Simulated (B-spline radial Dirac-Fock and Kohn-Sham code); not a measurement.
## Bh²⁺: non-radiative channels of the K vacancy

System: Bh²⁺ in the configuration [Rn] 5f14 6d4 7s1 (predicted ground configuration).

Calculated with an atomic code on a B-spline grid, using a relativistic independent-particle model: LDA orbitals of the hole state, radiative multipoles to third order, Auger rates from the Coulomb interaction with a continuum orbital, Dirac-Fock energies. Kinetic energies are configuration averages from the vacuum level; the two-hole energies are estimated from single-hole states. The rates lack the Breit term, which in heavy atoms raises K-L1L1 and K-L1L2.

```
transition  kinetic energy (eV)  width (meV)  share (%)
    K-L1L1             100835.5          354       12.2
    K-L1L2             101874.4          649       22.4
    K-L2L2             102776.9         25.0        0.9
    K-L1L3             110237.0          198        6.8
    K-L2L3             111200.0          399       13.8
    K-L3L3             119541.4         96.6        3.3
    K-L1M1             125865.3          149        5.1
    K-L1M2             126321.3          156        5.4
    K-L2M1             126891.4          109        3.8
    K-L1M3             128353.4         52.6        1.8
    K-L2M3             129387.9         90.7        3.1
    K-L1N1             132424.6         41.5        1.4
    K-L1N2             132648.6         43.7        1.5
    K-L1N3             133223.9         15.1        0.5
    K-L2N1             133465.2         28.7        1.0
    K-L2N3             134266.4         25.0        0.9
    K-L1O2             134466.6         12.3        0.4
    K-L3M1             135187.6         31.0        1.1
    K-L3M2             135652.6         71.2        2.5
    K-L3M3             137686.9         43.7        1.5
    K-L3N2             141977.2         18.7        0.6
    K-M1M1             150670.3         15.2        0.5
    K-M1M2             151169.5         26.5        0.9
    K-M2M3             153646.1         16.6        0.6
```

The listed channels hold 92 % of the non-radiative rate. Summed by principal shells, of 2.90 eV in all: KLL 59.4 %, KLM 25.9 %, KLN 7.2 %, KMM 2.7 %, KLO 2.0 %, KMN 1.5 %.
